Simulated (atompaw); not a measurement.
# Plane-wave convergence, PAW (atompaw) potential for Ti (Z = 22)

* Element: titanium (Ti)
* Generator: atompaw 4.2.0.5
* Type: PAW
* Functional: LDA (PW92)
* Relativity: scalar-relativistic
* Frozen core: [Ne]
* Valence charge: 12
* Reference configuration: 3s2 3p6 3d2 4s2 4p0
* Partial waves: 3s (bound): rc 1.35 bohr; 4s (bound): rc 2.25 bohr; 3p (bound): rc 1.20 bohr; 4p (bound, empty): rc 2.25 bohr; 3d (bound): rc 2.25 bohr; 3d channel at 4.65 Ry: rc 2.25 bohr
* Local potential: vpsmatchnc scheme with l = 3 at 0 Ry, radius 1.50 bohr
* Core correction: smooth core density matched at 1.00 bohr
* Augmentation charge: sinc compensation charge, radius 1.90 bohr; PAW radius 2.25 bohr; waves and projectors: custom polynom vanderbiltortho

The pseudo-atom Hamiltonian at the reference potential is diagonalised in spherical Bessel functions j_l(qr) that vanish at 20 bohr, with q² up to the cutoff. All-electron valence levels (Ry): 3s -4.5766, 4s -0.3376, 3p -2.8510, 4p -0.1129, 3d -0.3281.

Task: How do the lowest levels (Ry) of each channel move with the cutoff, and are there ghosts?

Result:

```csv
cutoff (Ry),s #1,s #2,s #3,p #1,p #2,p #3,d #1,d #2,f #1,Σ f·Δε (mRy)
8,-4.0884,-0.3352,0.0042,-0.1129,0.0452,0.1642,0.0469,0.1264,0.1060,18159.6
15,-4.5522,-0.3375,0.0039,-1.7751,-0.1127,0.0451,-0.3190,0.0518,0.1060,6522.8
30,-4.5762,-0.3376,0.0039,-2.8277,-0.1128,0.0451,-0.3278,0.0517,0.1060,141.5
45,-4.5765,-0.3376,0.0039,-2.8505,-0.1128,0.0451,-0.3281,0.0517,0.1060,3.5
70,-4.5766,-0.3376,0.0039,-2.8508,-0.1128,0.0451,-0.3281,0.0517,0.1060,1.3
100,-4.5766,-0.3376,0.0039,-2.8510,-0.1128,0.0451,-0.3281,0.0517,0.1060,0.1
400,-4.5766,-0.3376,0.0039,-2.8510,-0.1128,0.0451,-0.3281,0.0517,0.1060,0.0
```

Result: no extra level below or beside the all-electron valence levels (s, p, d, f tested); 10 mRy is reached at 45 Ry and 1 mRy at 80 Ry.

Time and hardware: the atompaw run behind this took 4.1 s of wall time on one thread (processor not recorded).
